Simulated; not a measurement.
The mean radii <r> (bohr) of the occupied orbitals of an atom or ion are listed with their occupations. All-electron calculation, Dirac Kohn-Sham, PBE, spin-unpolarised, spherical densities, finite nucleus; Fermi nuclear charge, rms radius of each element as measured or else 0.836 A^(1/3) + 0.57 fm. Program: a radial shooting solver on a logarithmic mesh with Libxc functionals.

orbital     occ.      <r>
1s1/2          2  0.01529
2s1/2          2  0.06359
2p1/2          2  0.05196
2p3/2          4  0.06126
3s1/2          2   0.1653
3p1/2          2   0.1559
3p3/2          4   0.1728
3d3/2          4   0.1498
3d5/2          6   0.1548
4s1/2          2   0.3632
4p1/2          2   0.3633
4p3/2          4   0.3983
4d3/2          4   0.4000
4d5/2          6   0.4110
4f5/2          6   0.4149
4f7/2          8   0.4208
5s1/2          2   0.7897
5p1/2          2   0.8349
5p3/2          4   0.9206
5d3/2          4    1.103
5d5/2          6    1.140
6s1/2          2    1.959
6p1/2    1.66667    2.375
6p3/2    3.33333    2.758

Name the element and its charge. Open shells, if any, are shared by 2j + 1.

Answer. Z = 85, astatine, charge 0: At in [Hg] 6p5. The 1s radius gives Z: for a bare nucleus <r> = (2 gamma + 1)/(2Z) with gamma = sqrt(1 - (Z/c)^2), 0.01511 bohr for Z = 85, and screening makes it slightly larger (0.01529 here). The occupations add up to 85, and the charge is Z minus that.

Run time: the calculation behind this needed 0.22 s on one thread (processor not recorded).
